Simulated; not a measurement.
Reactions of C3H10BN (`CCBCN`).

Isolated molecules relaxed with PBE0-D4/def2-TZVP; ΔE leaves out vibrations. CCSD(T)/CBS is the MP2 limit (def2-TZVPP, def2-QZVPP) plus CCSD(T) − MP2 in def2-TZVPP, frozen cores. This one scheme is used for every species. DFT in def2-TZVPP. For Ge outer-core shells are correlated without core-valence functions, which leaves a few kJ/mol of doubt a bond. Scalar relativity is left out up to krypton. Each species was taken in one conformer, which may not be the lowest.

```json
{"reaction": "`CCBCN` + H₂O → `CCBO` + CH₃NH₂", "PBE-D4 (kcal/mol)": "-32.3", "CCSD(T)/CBS(def2) (kcal/mol)": "-32.4"}
{"reaction": "`CCBCN` + `B[CH2][GeH3]` → `BCBCC` + `N[CH2][GeH3]`", "PBE-D4 (kcal/mol)": "2.5", "CCSD(T)/CBS(def2) (kcal/mol)": "2.6"}
{"reaction": "`CCBCN` + H₂S → `CCBS` + CH₃NH₂", "PBE-D4 (kcal/mol)": "-23.1", "CCSD(T)/CBS(def2) (kcal/mol)": "-22.4"}
{"reaction": "`CCBCN` + `O[SiH2]N[SiH2]Cl` → `CO[SiH2]N[SiH2]Cl` + `CBCN`", "PBE-D4 (kcal/mol)": "9.8", "CCSD(T)/CBS(def2) (kcal/mol)": "11.0"}
{"reaction": "`CCBCN` + CH₄ → `CCBCC` + NH₃", "PBE-D4 (kcal/mol)": "-6.1", "CCSD(T)/CBS(def2) (kcal/mol)": "-7.5"}
{"reaction": "`CCBCN` + `[SiH3][O][GeH3]` → `CCBO[SiH3]` + `N[CH2][GeH3]`", "PBE-D4 (kcal/mol)": "-19.4", "CCSD(T)/CBS(def2) (kcal/mol)": "-19.5"}
{"reaction": "`CCBCN` + `NC([SiH3])S` → `CNC([SiH3])S` + `CBCN`", "PBE-D4 (kcal/mol)": "3.8", "CCSD(T)/CBS(def2) (kcal/mol)": "4.5"}
```

Largest T1 diagnostic: 0.012, for `CCBS`.

Wall times of runs on species here (3 to 16 atoms): PBE-D4/def2-TZVPP single point (19 runs), 0.2 to 16 s each on 2 to 4 threads, plus one NVIDIA H100 GPU for one of the runs; PBE0-D4/def2-TZVP vibrational analysis (13 runs), 0.8 s to 6.5 min each on 2 to 4 threads. They ran on various AMD EPYC, Arm Neoverse and Intel Xeon processors (where recorded). Some hosts and some GPUs were shared with other jobs. The program was a development build.
